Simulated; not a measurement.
Results of a calculation; reference values are marked as such.
The bromine ion Br2+, configuration [Ar] 3d10 4s2 4p3. Level of theory: Dirac Kohn-Sham, PBE, spin-unpolarised, spherical densities, finite nucleus; open shells fill j = l - 1/2 first; Fermi nuclear charge, rms radius 4.1629 fm (a radial shooting solver on a logarithmic mesh with Libxc functionals).

Normalised radial functions P(r) = r R(r) (large component), r in bohr:

r	3p1/2	3p3/2
0.003391	0.0083	0.0055
0.004522	0.0133	0.0095
0.006032	0.0215	0.0164
0.008045	0.0348	0.0280
0.01073	0.0564	0.0473
0.01431	0.0905	0.0786
0.01909	0.1433	0.1280
0.02546	0.2217	0.2026
0.03395	0.3315	0.3090
0.04529	0.4722	0.4476
0.0604	0.6275	0.6043
0.08056	0.7539	0.7376
0.1075	0.7732	0.7713
0.1433	0.5880	0.6067
0.1911	0.1381	0.1778
0.2549	-0.5137	-0.4630
0.34	-1.1401	-1.0971
0.4535	-1.4474	-1.4292
0.6049	-1.3009	-1.3102
0.8068	-0.8537	-0.8770
1.076	-0.3999	-0.4202
1.435	-0.1265	-0.1366
1.914	-0.0245	-0.0274
2.553	-0.0025	-0.0029
3.405	-0.0001	-0.0001
4.542	0.0000	0.0000
6.057	0.0000	0.0000
8.079	0.0000	0.0000
10.78	0.0000	0.0000

3p1/2: eigenvalue -201.99 eV, 1 radial node at r = 0.204 bohr, <r> = 0.557 bohr, 90 % of the charge inside 0.850 bohr. 3p3/2: eigenvalue -195.15 eV, 1 radial node at r = 0.208 bohr, <r> = 0.567 bohr, 90 % of the charge inside 0.866 bohr.

The calculation behind this needed 0.12 s (wall time) on one thread (processor not recorded).
